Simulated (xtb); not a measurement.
Method: xtb with GFN2-xTB.

```
xtb start.xyz --ohess tight --gfn 2 --chrg 0 --uhf 0 --iterations 400

# start.xyz
10

C      1.575016    -0.063631    -1.068288
Si     1.001137     0.243668     0.560093
C     -0.863487     0.112766     0.931662
N     -1.678709    -0.215120    -0.092722
O     -1.285606     0.319361     2.056255
H      0.928723    -0.327725    -1.889544
H      2.616226    -0.003013    -1.331172
H      1.694004     0.605844     1.784862
H     -1.314634    -0.378561    -1.013223
H     -2.672670    -0.293589     0.062076
```

Output:

```
[...]
         :::::::::::::::::::::::::::::::::::::::::::::::::::::
         ::                     SUMMARY                     ::
         :::::::::::::::::::::::::::::::::::::::::::::::::::::
         :: total energy             -15.468749787106 Eh    ::
         :: gradient norm              0.000175637125 Eh/a0 ::
         :: HOMO-LUMO gap              2.364177252572 eV    ::
         ::.................................................::
         :: SCC energy               -15.657207241494 Eh    ::
         :: -> isotropic ES            0.054289068457 Eh    ::
         :: -> anisotropic ES          0.000304777222 Eh    ::
         :: -> anisotropic XC         -0.002664374688 Eh    ::
         :: -> dispersion             -0.005933575407 Eh    ::
         :: repulsion energy           0.188457454388 Eh    ::
         :: add. restraining           0.000000000000 Eh    ::
         :: total charge              -0.000000000000 e     ::
         :::::::::::::::::::::::::::::::::::::::::::::::::::::

           -------------------------------------------------
          |                Numerical Hessian                |
           -------------------------------------------------
step length          :   0.00500
SCC accuracy         :   0.30000
Hessian scale factor :   1.00000
frozen atoms in %    :   0.00000    0
RMS gradient         :   0.00018
estimated CPU  time      0.00 min
estimated wall time      0.00 min

writing file <hessian>.

 projected vibrational frequencies (cm⁻¹)
eigval :       -0.00    -0.00    -0.00     0.00     0.00     0.00
eigval :       43.19   153.37   247.97   277.62   307.76   413.04
eigval :      433.85   479.73   571.43   603.83   624.29   655.10
eigval :      768.10  1029.67  1101.43  1273.21  1413.78  1449.21
eigval :     1699.62  2357.90  3067.95  3111.13  3429.24  3538.04
           -------------------------------------------------
          |                Property Printout                |
           -------------------------------------------------

    * Orbital Energies and Occupations

         #    Occupation            Energy/Eh            Energy/eV
      -------------------------------------------------------------
         1        2.0000           -0.7217542             -19.6399
         2        2.0000           -0.6801377             -18.5075
         3        2.0000           -0.6462554             -17.5855
         4        2.0000           -0.5838993             -15.8887
         5        2.0000           -0.5556317             -15.1195
         6        2.0000           -0.5336419             -14.5211
         7        2.0000           -0.5199560             -14.1487
         8        2.0000           -0.5136912             -13.9782
         9        2.0000           -0.4597802             -12.5113
        10        2.0000           -0.4511426             -12.2762
        11        2.0000           -0.4265180             -11.6061
        12        2.0000           -0.4172833             -11.3549
        13        2.0000           -0.3655719              -9.9477
        14        2.0000           -0.3392622              -9.2318 (HOMO)
        15                         -0.2523804              -6.8676 (LUMO)
        16                         -0.1879603              -5.1147
        17                         -0.1626476              -4.4259
        18                         -0.1418251              -3.8593
        19                         -0.1163043              -3.1648
        20                         -0.0504511              -1.3728
        21                          0.0158111               0.4302
        22                          0.0355589               0.9676
        23                          0.1733370               4.7167
        24                          0.2396261               6.5206
        25                          0.3065351               8.3412
       ...                                ...                  ...
        30                          0.8591499              23.3787
      -------------------------------------------------------------
                  HL-Gap            0.0868818 Eh            2.3642 eV
             Fermi-level           -0.2958213 Eh           -8.0497 eV

     #   Z          covCN         q      C6AA      α(0)
     1   6 C        2.738    -0.259    35.042     9.692
     2  14 Si       2.702     0.380   180.280    29.488
     3   6 C        2.639     0.178    24.183     8.045
     4   7 N        2.648    -0.279    27.197     7.745
     5   8 O        0.864    -0.448    22.659     6.382
     6   1 H        0.926     0.058     2.222     2.331
     7   1 H        0.926     0.045     2.389     2.417
     8   1 H        0.921    -0.036     3.767     3.036
     9   1 H        0.861     0.178     1.226     1.734
    10   1 H        0.860     0.183     1.195     1.712

 Mol. C6AA /au·bohr⁶  :       1668.738350
 Mol. C8AA /au·bohr⁸  :      57158.018956
 Mol. α(0) /au        :         72.582194

Wiberg/Mayer (AO) data.
largest (>0.10) Wiberg bond orders for each atom

 ---------------------------------------------------------------------------
     #   Z sym  total        # sym  WBO       # sym  WBO       # sym  WBO
 ---------------------------------------------------------------------------
     1   6 C    3.919 --     2 Si   1.865     7 H    0.967     6 H    0.946
     2  14 Si   3.699 --     1 C    1.865     8 H    0.892     3 C    0.787
     3   6 C    3.896 --     5 O    1.717     4 N    1.279     2 Si   0.787
     4   7 N    3.373 --     3 C    1.279     9 H    0.951    10 H    0.939
                             5 O    0.199
     5   8 O    2.025 --     3 C    1.717     4 N    0.199
     6   1 H    0.997 --     1 C    0.946
     7   1 H    0.998 --     1 C    0.967
     8   1 H    0.999 --     2 Si   0.892
     9   1 H    0.968 --     4 N    0.951
    10   1 H    0.966 --     4 N    0.939
 ---------------------------------------------------------------------------

Topologies differ in total number of bonds
Writing topology from bond orders to xtbtopo.mol

molecular dipole:
                 x           y           z       tot (Debye)
 q only:        0.468      -0.219      -1.213
   full:        0.077      -0.183      -0.864       2.254
molecular quadrupole (traceless):
                xx          xy          yy          xz          yz          zz
 q only:        3.559       1.941       2.408       7.972      -0.990      -5.968
  q+dip:        3.441       2.642       0.280       9.872       0.321      -3.721
   full:        4.310       2.597       2.261      10.366      -0.790      -6.571

           -------------------------------------------------
          |                Geometry Summary                 |
           -------------------------------------------------
Molecule has the following symmetry elements: (sigma)
It seems to be the Cs point group

      molecular mass/u    :       87.1527824
   center of mass at/Å    :       -0.0706450       0.1047593       0.4966416
  moments of inertia/u·Å² :        0.6325998E+02   0.1814745E+03   0.2447342E+03
rotational constants/cm⁻¹ :        0.2664818E+00   0.9289259E-01   0.6888138E-01

 * 8 selected distances

     #   Z          #   Z                                           value/Å
     1   6 C        2  14 Si                                      1.7536804 (max)
     3   6 C        4   7 N                                       1.3496144
     3   6 C        5   8 O                                       1.2188419
     1   6 C        6   1 H                                       1.0779155
     1   6 C        7   1 H                                       1.0755933
     2  14 Si       8   1 H                                       1.4530298
     4   7 N        9   1 H                                       1.0032875 (min)
     4   7 N       10   1 H                                       1.0089987

 * 6 distinct bonds (by element types)

   Z      Z             #   av. dist./Å        max./Å        min./Å
   1 H    6 C           2     1.0767544     1.0779155     1.0755933
   1 H    7 N           2     1.0061431     1.0089987     1.0032875
   6 C    7 N           1     1.3496144     1.3496144     1.3496144
   6 C    8 O           1     1.2188419     1.2188419     1.2188419
   1 H   14 Si          1     1.4530298     1.4530298     1.4530298
   6 C   14 Si          1     1.7536804     1.7536804     1.7536804

           -------------------------------------------------
          |               Frequency Printout                |
           -------------------------------------------------
 projected vibrational frequencies (cm⁻¹)
eigval :       -0.00    -0.00    -0.00     0.00     0.00     0.00
eigval :       43.19   153.37   247.97   277.62   307.76   413.04
eigval :      433.85   479.73   571.43   603.83   624.29   655.10
eigval :      768.10  1029.67  1101.43  1273.21  1413.78  1449.21
eigval :     1699.62  2357.90  3067.95  3111.13  3429.24  3538.04
 reduced masses (amu)
   1: 17.07   2: 16.11   3: 13.66   4: 15.89   5: 16.74   6: 15.14   7: 13.60   8: 11.39
   9:  4.96  10: 14.38  11:  4.72  12: 17.02  13:  6.23  14:  2.70  15:  2.85  16:  3.06
  17:  6.72  18: 11.10  19:  5.41  20:  7.23  21: 14.32  22: 10.05  23:  4.09  24:  4.56
  25: 13.27  26:  1.96  27:  1.65  28:  1.97  29:  1.54  30:  2.07
 IR intensities (km·mol⁻¹)
   1:  0.65   2:  1.18   3:  0.32   4:  0.30   5:  0.30   6:  0.85   7: 12.53   8: 22.99
   9:  4.26  10:  6.68  11:165.04  12: 25.84  13: 75.27  14: 47.74  15:  8.90  16: 50.38
  17: 16.67  18:  3.17  19:109.02  20: 15.87  21: 53.40  22:102.86  23: 11.81  24: 82.08
  25:412.95  26:276.77  27:  9.26  28: 23.76  29:  1.30  30:  6.45
 Raman intensities (Ä⁴*amu⁻¹)
   1:  0.00   2:  0.00   3:  0.00   4:  0.00   5:  0.00   6:  0.00   7:  0.00   8:  0.00
   9:  0.00  10:  0.00  11:  0.00  12:  0.00  13:  0.00  14:  0.00  15:  0.00  16:  0.00
  17:  0.00  18:  0.00  19:  0.00  20:  0.00  21:  0.00  22:  0.00  23:  0.00  24:  0.00
  25:  0.00  26:  0.00  27:  0.00  28:  0.00  29:  0.00  30:  0.00
 output can be read by thermo (or use thermo option).
 writing <g98.out> molden fake output.
 recommended (thermochemical) frequency scaling factor: 1.0
           -------------------------------------------------
          |             Thermodynamic Functions             |
           -------------------------------------------------

cs  symmetry found (for desy threshold:  0.10E+00) used in thermo

          ...................................................
          :                      SETUP                      :
          :.................................................:
          :  # frequencies                          24      :
          :  # imaginary freq.                       0      :
          :  linear?                             false      :
          :  only rotor calc.                    false      :
          :  symmetry                               cs      :
          :  rotational number                       1      :
          :  scaling factor                  1.0000000      :
          :  rotor cutoff                   50.0000000 cm⁻¹ :
          :  imag. cutoff                  -20.0000000 cm⁻¹ :
          :.................................................:

    mode    ω/cm⁻¹     T·S(HO)/kcal·mol⁻¹    T·S(FR)/kcal·mol⁻¹   T·S(vib)
   ------------------------------------------------------------------------
       1     43.19    -1.52270 ( 35.76%)    -1.09922 ( 64.24%)    -1.25066
       2    153.37    -0.78413 ( 98.88%)    -0.72431 (  1.12%)    -0.78346
       3    247.97    -0.52027 ( 99.83%)    -0.58206 (  0.17%)    -0.52037
       4    277.62    -0.46161 ( 99.89%)    -0.54861 (  0.11%)    -0.46170
   ------------------------------------------------------------------------

   temp. (K)  partition function   enthalpy   heat capacity  entropy
                                   cal/mol     cal/K/mol   cal/K/mol   J/K/mol
 298.15  VIB   48.3                 2784.145     18.243     16.130
         ROT  0.128E+06              888.752      2.981     26.351
         INT  0.618E+07             3672.898     21.224     42.482
         TR   0.787E+27             1481.254      4.968     39.290
         TOT                        5154.1516    26.1917    81.7719   342.1336

       T/K    H(0)-H(T)+PV         H(T)/Eh          T*S/Eh         G(T)/Eh
   ------------------------------------------------------------------------
    298.15    0.821366E-02    0.743955E-01    0.388525E-01    0.355430E-01
   ------------------------------------------------------------------------

         :::::::::::::::::::::::::::::::::::::::::::::::::::::
         ::                  THERMODYNAMIC                  ::
         :::::::::::::::::::::::::::::::::::::::::::::::::::::
         :: total free energy         -15.433206775003 Eh   ::
         ::.................................................::
         :: total energy              -15.468749787104 Eh   ::
         :: zero point energy           0.066181808849 Eh   ::
         :: G(RRHO) w/o ZPVE           -0.030638796748 Eh   ::
         :: G(RRHO) contrib.            0.035543012100 Eh   ::
         :::::::::::::::::::::::::::::::::::::::::::::::::::::

optimized geometry written to: xtbopt.xyz

           -------------------------------------------------
          | TOTAL ENERGY              -15.468749787104 Eh   |
          | TOTAL ENTHALPY            -15.394354314834 Eh   |
          | TOTAL FREE ENERGY         -15.433206775003 Eh   |
          | GRADIENT NORM               0.000175639067 Eh/α |
          | HOMO-LUMO GAP               2.364173662186 eV   |
           -------------------------------------------------

------------------------------------------------------------------------
```

Cost: roughly 0.3 core-seconds.
